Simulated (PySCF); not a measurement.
The multiplicity was assumed; other spin states weren't computed. The geometry has D3h symmetry (within 0.05 Å) and had no frequency check at the DFT level, so a distortion to lower symmetry isn't ruled out.

Delta-SCF ions had no search for a lower state. Excitations are Tamm–Dancoff values on a coarser integration grid. The basis has no diffuse functions, so Rydberg states are missing or too high.

Cartesian coordinates (Å):
```xyz
6

B      1.0913    -0.0008     0.0034
N      0.7596     1.3135     0.0028
B     -0.5450     0.9455    -0.0013
N     -1.5174     0.0010    -0.0046
B     -0.5463    -0.9447    -0.0020
N      0.7578    -1.3146     0.0019
```
Charge 0, multiplicity 1.

### Question
What is the computed vertical electron affinity (Delta-SCF), vertical ionisation energy (Delta-SCF), S1–T1 gap (TDA), T1 excitation (TDA), HOMO, dipole moment, LUMO and S1 excitation (TDA) (ωB97X-D3(BJ)/def2-SVP // PBE0-D3(BJ)/def2-SVP (PySCF))?

### Answer

```
Property                                    Value
--------------------------------------  ---------
vertical electron affinity (Delta-SCF)    0.56 eV
vertical ionisation energy (Delta-SCF)   11.35 eV
S1–T1 gap (TDA)                           0.32 eV
T1 excitation (TDA)                       4.33 eV
HOMO                                    -11.28 eV
dipole moment                              0.00 D
LUMO                                     -0.68 eV
S1 excitation (TDA)                       4.65 eV
```
